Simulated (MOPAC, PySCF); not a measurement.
The same groups moved round the core (norbornane mercapto+boryl). Gas-phase values, no solvent. One relaxed conformer stands for each flexible species; it need not be the lowest. Strings in code marks are SMILES.

Quantity: electronic energy of isomers of C7H13BS relative to `B[C@]12CC[C@](S)(CC1)C2`, in kcal/mol. Semi-empirical values (MOPAC) are differences of heats of formation.

Level 1: PBE0-D3(BJ)/def2-TZVP // PBE0-D3(BJ)/def2-SVP (PySCF)
Level 2: M06-2X/6-31G* // PBE0-D3(BJ)/def2-SVP (PySCF)
Level 3: PBE/6-31G* // PBE0-D3(BJ)/def2-SVP (PySCF)
Level 4: PM7 // PBE0-D3(BJ)/def2-SVP (MOPAC)

```csv
species,level 1,level 2,level 3,level 4
`B[C@@H]1C[C@@H]2CC[C@H]1[C@@H]2S`,1.61,2.62,2.23,6.26
`B[C@@H]1C[C@@H]2C[C@H]1C[C@@H]2S`,2.00,3.13,2.46,6.08
`B[C@@]12CC[C@@H](C1)[C@@H](S)C2`,1.24,1.62,1.12,1.81
`B[C@@H]1[C@@H]2CC[C@@H](C2)[C@H]1S`,1.63,2.58,2.25,4.63
`B[C@@H]1C[C@@H]2C[C@H]1[C@H](S)C2`,2.01,3.34,2.47,6.27
`B[C@@H]1C[C@@]2(S)CC[C@@H]1C2`,0.79,1.50,1.23,2.43
`B[C@]12CC[C@H](CC1)[C@@H]2S`,1.10,1.12,1.55,2.01
`B[C@@H]1[C@@H]2CC[C@H]1[C@H](S)C2`,2.19,3.18,2.75,3.60
`B[C@@H]1C[C@H]2CC[C@]1(S)C2`,1.46,2.07,2.04,2.91
`B[C@@H]1[C@H]2CC[C@]1(S)CC2`,1.30,1.76,2.27,1.39
```
